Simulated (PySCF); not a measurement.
## Magnetic susceptibility: `CC[P](CC)(CC)->[Ga]([CH3])([CH3])[CH3]`, C$_{9}$H$_{24}$GaP

Geometry:
| atom | x (Å) | y (Å) | z (Å) |
| --- | --- | --- | --- |
| Ga1 | 0.099 | -0.018 | -2.092 |
| P2 | 0.120 | -0.032 | 0.549 |
| C3 | -1.379 | 0.637 | 1.394 |
| C4 | -2.638 | -0.066 | 0.903 |
| C5 | 0.302 | -1.740 | 1.232 |
| C6 | 0.306 | -1.887 | 2.748 |
| C7 | 1.472 | 0.898 | 1.401 |
| C8 | 1.624 | 2.288 | 0.795 |
| H9 | -1.269 | 0.553 | 2.478 |
| H10 | -1.429 | 1.699 | 1.136 |
| H11 | -2.648 | -1.109 | 1.211 |
| H12 | -3.528 | 0.417 | 1.302 |
| H13 | -2.679 | -0.027 | -0.185 |
| H14 | 1.238 | -2.124 | 0.812 |
| H15 | -0.509 | -2.330 | 0.795 |
| H16 | 1.118 | -1.320 | 3.197 |
| H17 | -0.634 | -1.551 | 3.179 |
| H18 | 0.440 | -2.934 | 3.013 |
| H19 | 1.265 | 0.963 | 2.472 |
| H20 | 2.393 | 0.327 | 1.253 |
| H21 | 0.744 | 2.897 | 0.995 |
| H22 | 2.492 | 2.796 | 1.211 |
| H23 | 1.749 | 2.209 | -0.285 |
| C24 | 2.115 | -0.038 | -2.406 |
| H25 | 2.587 | 0.947 | -2.336 |
| H26 | 2.341 | -0.419 | -3.408 |
| H27 | 2.634 | -0.697 | -1.700 |
| C28 | -0.931 | 1.716 | -2.401 |
| H29 | -0.833 | 2.041 | -3.443 |
| H30 | -0.566 | 2.542 | -1.781 |
| H31 | -2.005 | 1.614 | -2.207 |
| C32 | -0.858 | -1.794 | -2.398 |
| H33 | -1.843 | -1.856 | -1.922 |
| H34 | -0.270 | -2.646 | -2.042 |
| H35 | -1.021 | -1.956 | -3.469 |

Theory: GIAO PBE/def2-SVP magnetisability, rotational g tensor and spin-rotation constants, non-relativistic, gas phase (PySCF 2.14.0). Geometry: GFN2-xTB.

The calculation is non-relativistic, which matters for the atoms heavier than Zn.

Problem. How diamagnetic is it, and how anisotropic?

Solution. Isotropic -2750 × 10⁻³⁰ J/T², or -165.6 × 10⁻⁶ cm³/mol; principal values -2786, -2775, -2689 × 10⁻³⁰ J/T², anisotropy 92 × 10⁻³⁰ J/T² (root of half the summed squared differences of the principal values). The susceptibility is in cgs units.

Problem. Split it along the inertial axes a, b, c into diamagnetic and paramagnetic parts about the centre of mass, with the quadrupole moment.

Solution. 
```csv
axis,χ (10⁻⁶ cm³/mol),diamagnetic (10⁻⁶ cm³/mol),paramagnetic (10⁻⁶ cm³/mol),summed x² of all electrons (Å²),quadrupole Θ (D Å)
a,-167.5,-1815.8,1648.3,446.6,+1.01
b,-167.1,-2687.8,2520.7,241.1,-0.43
c,-162.3,-2917.7,2755.5,186.9,-0.58
```
Anisotropies 2χaa − χbb − χcc = -5.7 and 2χbb − χaa − χcc = -4.4 × 10⁻⁶ cm³/mol. Θ is traceless in Buckingham's convention.

Problem. And the rotational g tensor?

Solution. 
```tsv
axis	rotational constant (GHz)	g	nuclear part	electronic part
a	0.8100	+0.0015	0.6287	-0.6272
b	0.4942	+0.0010	0.5863	-0.5852
c	0.4540	-0.0001	0.5877	-0.5877
```
Asymmetric top; isotopes 12C, 69Ga, 1H, 31P; no vibrational averaging.

The PySCF run behind this (35 atoms in its input) needed 2.2 min (wall time) on one thread of Intel Xeon 6975P-C, with a peak memory of 1.4 GiB. The host was shared with other jobs.
